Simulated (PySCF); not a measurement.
Geometry:
```csv
atom,x (Å),y (Å),z (Å)
W1,0.001,-0.003,-0.323
N2,-0.010,-0.010,2.021
H3,-0.745,-0.609,2.393
H4,-0.163,0.918,2.413
H5,0.869,-0.351,2.409
C6,0.007,-0.009,-2.316
O7,0.011,-0.013,-3.468
C8,2.061,0.003,-0.352
O9,3.207,0.007,-0.406
C10,-2.058,0.001,-0.360
O11,-3.204,0.004,-0.419
C12,0.000,2.056,-0.367
O13,-0.001,3.201,-0.429
C14,-0.001,-2.063,-0.348
O15,-0.007,-3.209,-0.404
```

Geometry: PBE0-D3(BJ)/def2-SVP; GIAO shifts from PySCF 2.14, gas phase, scalar relativity only through the core potential, averaged over equivalent atoms.

At KT2/pcSseg-1 (def2-TZVP on W) (242 basis functions, 75 s wall time on 1 thread of an Arm Neoverse V1, shared host):
```tsv
atoms	δ (ppm)
N2	-5.0
H3/H4/H5	1.32
C6	197.3
C8/C10/C12/C14	189.3
O7	397.6
O9/O11/O13/O15	385.6
```

References, each an isolated molecule treated in the same way: ¹⁵N (σ = 264.30 ppm) vs NH3; TMS for ¹H (σ = 31.18 ppm), ¹³C (σ = 183.22 ppm); ¹⁷O (σ = 330.66 ppm) vs H2O.

Q: What do these become at PBE0/pcSseg-1 (def2-TZVP on W)?

A: 
| atoms | δ at PBE0/pcSseg-1 (def2-TZVP on W) | change |
| --- | --- | --- |
| N2 | -10.4 | -5.4 |
| H3/H4/H5 | 1.25 | -0.07 |
| C6 | 219.9 | +22.6 |
| C8/C10/C12/C14 | 212.1 | +22.8 |
| O7 | 414.8 | +17.2 |
| O9/O11/O13/O15 | 408.1 | +22.5 |

Referencing at the same level of theory: ¹⁵N (σref 265.67) vs NH3; TMS for ¹H (σref 31.27) and ¹³C (σref 184.41); ¹⁷O (σref 334.56) against H2O.

The largest change is at C8/C10/C12/C14 (carbon bonded to O, W). Cost: 242 basis functions, 78 s wall time on 1 thread of an Arm Neoverse V1, shared host.

W is described by an effective core potential, so it has no shielding of its own here; spin–orbit effects on the atoms bonded to it, which can be large, are absent, and the values of these neighbours are rough. Unscaled 17O shifts of doubly bonded oxygen tend to come out too high, by tens of ppm or more. Experimental scales use liquid or dissolved standards, which lie at an offset from isolated NH3 (liquid NH3: subtract about 20 ppm) and H2O (liquid H2O: subtract about 36 ppm).
